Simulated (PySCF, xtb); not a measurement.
CH12N2Si3, SMILES C[SiH](N[SiH3])N[SiH3]. One conformer was computed; it need not be the lowest.

Harmonic wavenumbers (cm⁻¹) from GFN2-xTB (xtb) at its own minimum, in rising order: 24, 35, 73, 78, 102, 114, 152, 194, 239, 262, 300, 327, 562, 573, 576, 581, 636, 642, 684, 739, 762, 765, 779, 797, 802, 810, 817, 838, 848, 983, 997, 1193, 1204, 1372, 1488, 1490, 2172, 2184, 2200, 2232, 2235, 2243, 2254, 3037, 3041, 3052, 3491, 3492.

Task: What does PBE-D3(BJ)/def2-SVP (PySCF) give at its own minimum? (Estimate from the structure and the level; the computed values follow.)

Result: 29, 45, 71, 113, 133, 146, 165, 211, 241, 297, 321, 397, 570, 601, 649, 676, 685, 694, 705, 747, 783, 849, 875, 892, 898, 902, 915, 926, 932, 964, 970, 1122, 1147, 1219, 1380, 1382, 2127, 2132, 2139, 2152, 2157, 2162, 2172, 2972, 3071, 3075, 3508, 3527. Paired by order, the mean absolute difference is 53 cm⁻¹ and the zero-point energies are 77.9 and 78.4 kcal/mol.
